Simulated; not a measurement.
Valence configurations of Bh2+ (all share [Rn]). Method: Dirac Kohn-Sham, BLYP, spin-unpolarised, spherical densities, point nucleus; open shells fill j = l - 1/2 first; computed with a radial shooting solver on a logarithmic mesh with Libxc functionals. Energies are relative to 5f14 6d4 7s1; eigenvalues in eV.

valence           E (eV)  e(5f5/2)  e(5f7/2)  e(6d3/2)  e(6d5/2)  e(7p1/2)
5f14 6d3 7s2      -0.172   -57.471   -53.383   -23.499         -         -
5f14 6d3.5 7s1.5  -0.156   -56.340   -52.255   -22.782         -         -
5f14 6d4 7s1       0.000   -55.238   -51.156   -22.080         -         -
5f14 6d4 7p1       6.540   -56.321   -52.237   -22.946         -   -16.576
5f14 6d2 7s1 7p2  14.340   -61.943   -57.845   -26.652         -   -18.320
5f13.5 6d4.5 7s1  16.087   -58.342   -54.196   -22.892   -20.852         -
5f13 6d5 7s1      33.347   -61.453   -57.243   -23.691   -21.542         -
5f13 6d4 7s1 7p1  38.836   -64.406   -60.190   -25.802         -   -17.578
5f12 6d6 7s1      71.425   -67.695   -63.356   -25.256   -22.890         -
5f12 6d4 7s2 7p1  77.788   -72.778   -68.430   -28.793         -   -18.581

NIST lists [Rn] 5f14 6d4 7s1 as the ground configuration; this level of theory puts 5f14 6d3 7s2 lower, by 0.172 eV. The energies are those of spherical spin-averaged densities, not of single terms.

Run times: 10 timed runs behind this needed 0.24 to 0.26 s of wall time each (median 0.25 s), on one thread (processor not recorded).
